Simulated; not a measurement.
C2H9BGe can be A, `B[CH](C)[GeH3]`, or B, `CC[BH][GeH3]`.

Program: an electronic-structure code. Geometries: PBE0-D4/def2-TZVP. ΔE: electronic, gas phase. CCSD(T)/CBS adds triple-zeta CCSD(T) − MP2 to the extrapolated MP2 energy (def2 sets, frozen cores). Functionals use def2-TZVPP. B3LYP here is the variant with VWN-RPA as its local correlation; programs differ in this. For Ge outer-core shells are correlated without core-valence functions, which leaves a few kJ/mol of doubt a bond. Scalar relativity is left out up to krypton. One conformer a species, not always the lowest.

A:

```xyz
13

B    -0.543   -0.985   -1.072
C     0.096   -0.590    0.249
C     1.569   -0.221    0.325
Ge   -1.070    1.064    0.363
H    -1.624   -1.505   -1.092
H    -0.020   -0.689   -2.111
H    -0.250   -1.151    1.122
H     1.869    0.386   -0.532
H     2.183   -1.126    0.310
H     1.824    0.331    1.233
H    -2.264    0.794    1.287
H    -1.598    1.517   -1.012
H    -0.171    2.175    0.928
```

B:

```xyz
13

C     1.497   -0.529    0.453
C     0.406   -1.142   -0.412
B    -0.869   -0.322   -0.738
Ge   -1.313    1.487    0.166
H     1.099   -0.191    1.413
H     2.302   -1.238    0.660
H     1.943    0.341   -0.036
H    -0.012   -2.044    0.075
H     0.816   -1.550   -1.347
H    -1.647   -0.783   -1.526
H    -0.229    2.536   -0.162
H    -1.323    1.350    1.703
H    -2.670    2.084   -0.250
```

Problem. Which isomer does CCSD(T)/CBS put lower? Give the gap. (Estimate.)

Solution. The program gave: A, by 10.1 kJ/mol.

Problem. Give E(B) − E(A) in kJ/mol with PBE-D4, PBE0-D4, MP2/def2-TZVPP, CCSD/def2-TZVPP, r2SCAN-D4, B3LYP-D4, B3LYP. (Estimate.)

Solution. Computed: PBE-D4 5.7, PBE0-D4 5.4, MP2/def2-TZVPP 18.9, CCSD/def2-TZVPP 8.0, r2SCAN-D4 6.7, B3LYP-D4 5.3, B3LYP 2.3. None reverses the order clearly.

Largest T1 diagnostic: 0.011.

In def2-TZVPP, CCSD(T) changes the Hartree–Fock value by +13.1 kJ/mol (the triples alone add +3.2 kJ/mol) and MP2 changes it by +20.8 kJ/mol. The D4 term adds +3.0 kJ/mol with B3LYP and +1.4 kJ/mol with PBE0; it sums over pairs of atoms, weighted by their polarisabilities, and B3LYP, whose exchange is more repulsive, gets the larger term.

Wall times of runs on species here (13 atoms): PBE-D4/def2-TZVPP single point (2 runs), 3.1 to 3.4 s each; PBE0-D4/def2-TZVPP single point (2 runs), 3.5 to 3.6 s each; B3LYP-D4/def2-TZVPP single point (2 runs), 6 s each; r2SCAN-D4/def2-TZVPP single point (2 runs), 6 to 6.5 s each; PBE0-D4/def2-TZVP relaxation (2 runs), 28 to 43 s each; CCSD(T)/def2-TZVPP single point (2 runs), 4.3 min each. They ran on 4 threads of Arm Neoverse V1. The hosts were shared, and the program was a development build.
